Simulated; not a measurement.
Reactions of C$_{2}$H$_{8}$FNSi (`C[Si](C)(N)F`).

Isolated molecules relaxed with PBE0-D4/def2-TZVP; ΔE leaves out vibrations. CBS: MP2 limit from def2 TZ/QZ plus the TZ coupled-cluster correction, frozen cores. This one scheme is used for every species. For Br, Ge outer-core shells are correlated without core-valence functions, which leaves a few kJ/mol of doubt a bond. Scalar relativity is left out up to krypton. One conformer a species, not always the lowest.

**Question.** Order these by ΔE at CCSD(T)/CBS, lowest first. (Best estimate.)
A. `C[Si](C)(N)F` + `OBCCO` → `C[Si](N)(F)BO` + `CCCO`
B. `C[Si](C)(N)F` + H₂O → `C[Si](C)(N)O` + H–F
C. `C[Si](C)(N)F` → `C[SiH2]NCF`
D. `C[Si](C)(N)F` → `C[Si]F` + CH₃NH₂
E. `C[Si](C)(N)F` + HBr → `C[Si](C)(F)Br` + NH₃
F. `C[Si](C)(N)F` + `BO` → `C[Si](N)(F)BO` + CH₄
G. `C[Si](C)(N)F` → `CC` + `N[Si]F`
H. `C[Si](C)(N)F` + `[CH3][GeH2][SiH2]P` → `C[Si](N)(F)P` + `C[SiH2][GeH2][CH3]`

**Answer.** E (-0.43 eV), H (+0.13 eV), F (+0.35 eV), B (+0.54 eV), A (+0.88 eV), G (+2.03 eV), C (+3.13 eV), D (+3.75 eV).

Largest T1 diagnostic: 0.014, for `BO`.

Wall-clock times of runs on species here: PBE0-D4/def2-TZVP vibrational analysis (12 runs), 0.8 s to 2.5 min each. They ran on 2 to 4 threads of various AMD EPYC, Arm Neoverse and Intel Xeon processors (where recorded). Some shared hosts; development build.
